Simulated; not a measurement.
Reaction (redistribution): `CCB(N)O` + `C[S][Zn][SH]` → `CCB(O)S` + `C[S][Zn][NH2]`

Program: an electronic-structure code. Geometries: PBE0-D4/def2-TZVP. ΔE: electronic, gas phase. CCSD(T)/CBS adds triple-zeta CCSD(T) − MP2 to the extrapolated MP2 energy (def2 sets, frozen cores). Functionals use def2-TZVPP. HSE06 is defined as in plane-wave codes. Scalar relativity is left out up to krypton. Each species was taken in one conformer, which may not be the lowest.

| level | ΔE (kJ/mol) | difference from CCSD(T)/CBS |
| --- | --- | --- |
| revPBE-D4 | 104.3 | -8.6 |
| B97M-V | 112.2 | -0.7 |
| r2SCANh-D4 | 113.5 | 0.6 |
| CAM-B3LYP-D4 | 115.8 | 2.9 |
| PBE | 107.8 | -5.1 |
| revPBE | 107.2 | -5.7 |
| r2SCANh | 113.8 | 0.9 |
| r2SCAN0 | 117.9 | 5.0 |
| HSE06 | 115.9 | 3.0 |
| BHLYP | 125.5 | 12.6 |
| CAM-B3LYP | 116.8 | 3.9 |
| RPA@PBE/def2-TZVPP | 102.4 | -10.5 |
| HF/def2-TZVPP | 135.6 | 22.7 |
| CCSD(T)/def2-TZVPP | 108.6 | -4.3 |
| MP2/def2-QZVPP | 107.4 | -5.5 |
| HF/CBS(def2) | 135.7 | 22.8 |
| CCSD(T)/CBS | 112.9 | 0 |

What do rigid-rotor, harmonic-oscillator terms from PBE0-D4/def2-TZVP frequencies (298.15 K, 1 bar) make of the CCSD(T)/CBS value? (Best estimate.)

The calculation gave: ΔZPE = -4.0 kJ/mol, ΔH = +109.1 kJ/mol, ΔS = -2 J/(mol·K), ΔG = +109.7 kJ/mol. Modes under 50 cm⁻¹ make the entropy rough.

Largest T1 diagnostic among the species: 0.014.

From BLYP to BHLYP (50 % exact exchange), in def2-TZVPP and without D4, ΔE moves by +14.6 kJ/mol. Leaving LDA and LC-ωPBE aside and taking each functional with its dispersion term where it has one, the values, not all of them listed here, spread over 19.7 kJ/mol, from revPBE-D4 to BHLYP-D4. At CCSD(T), def2-SVP lies +5.0 kJ/mol from the extrapolated value and def2-TZVPP −4.3 kJ/mol.

CCSD(T)/CBS has its own doubt, a few kJ/mol, so smaller differences from it don't rank the levels.

Wall times of runs on species here (8 to 13 atoms): revPBE-D4/def2-TZVPP single point (4 runs), 1.1 to 2.2 s each; PBE0-D4/def2-TZVPP single point (4 runs), 1.6 to 3.1 s each; CAM-B3LYP-D4/def2-TZVPP single point (4 runs), 1.9 to 3.6 s each; r2SCANh-D4/def2-TZVPP single point (4 runs), 2.4 to 5.5 s each; MP2/def2-QZVPP single point (2 runs), 16 to 26 s each; CCSD(T)/def2-TZVPP single point (2 runs), 79 s to 3.1 min each. They ran on 4 threads of Arm Neoverse V1 (where recorded). Some hosts were shared, so the times are rough. The program was a development build.
